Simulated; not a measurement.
Family: paddlewheels M2(formate)4. Isolated molecules, 0 K electronic values unless said otherwise. Each species was relaxed from one start; no search for lower structures was made at this level. Multiplicities of some members were assumed. In the def2 sets, heavy atoms carry core potentials.

The LUMO from two functionals at the same geometries (r2SCAN-D4/def2-SVP), both: PBE-D3(BJ)/def2-TZVP and r2SCAN-D4/def2-TZVP.

| species | PBE-D3(BJ)/def2-TZVP (eV) |
|---|---|
| MoMo, multiplicity 1 (Mo2(HCO2)4) | -2.49 |
| MoW, multiplicity 1 | -2.14 |
| RhRh, multiplicity 1 (Rh2(HCO2)4) | -4.04 |
| ZnZn, multiplicity 1 (Zn2(HCO2)4) | -1.48 |

### Question
What does r2SCAN-D4/def2-TZVP give for each?

### Answer

- MoMo, multiplicity 1 (Mo2(HCO2)4): -2.41
- MoW, multiplicity 1: -2.02
- RhRh, multiplicity 1 (Rh2(HCO2)4): -3.99
- ZnZn, multiplicity 1 (Zn2(HCO2)4): -1.22
Over these rows, drawn at random from the members with no instability flagged (it was tested for open shells, ions and some series alone), PBE minus r2SCAN-D4: mean -0.13 eV, from -0.26 eV to -0.05 eV.
